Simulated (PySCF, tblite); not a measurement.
Isomers of C2H2F4NSi (doublet state), one GFN2-xTB conformer each. Single-point energies are computed at B3LYP/pcH-1 (PySCF, gas phase, no added dispersion term), electronic only. GFN2-xTB treats the open shell by occupation alone, and not every SCF solution was tested for stability.

Question: Rank them by B3LYP/pcH-1 energy, lowest first (kcal/mol).
A. `[F:1][SiH:2]/[N:3]=[CH:4]\[C:5]([F:6])([F:7])[F:8]` (doublet state) with F1–Si2–N3–C4 180°
B. `[F:1][SiH2:2]/[N:3]=[C:4]/[C:5]([F:6])([F:7])[F:8]` (doublet state) with F1–Si2–N3–C4 -131°

Answer: B (0.0), A (6.1).

GFN2-xTB itself gives, in the same order: 19.2, 0.0. GFN2-xTB puts F[SiH]/N=C\C(F)(F)F lowest instead.

What happens when harmonic zero-point energies from GFN2-xTB frequencies are added?

```csv
SMILES,ZPE (kcal/mol),electronic (kcal/mol),with ZPE (kcal/mol)
F[SiH2]/N=[C]/C(F)(F)F,25.6,0.0,0.0
F[SiH]/N=C\C(F)(F)F,27.3,6.1,7.8
```

The zero-point energies span 1.7 kcal/mol. The order is unchanged.

Wall time of the runs with 10 atoms in the input: PySCF (2 runs), 56 to 67 s each. They ran on one thread of Arm Neoverse V1. The times give a sense of scale. The hosts were shared with other jobs.
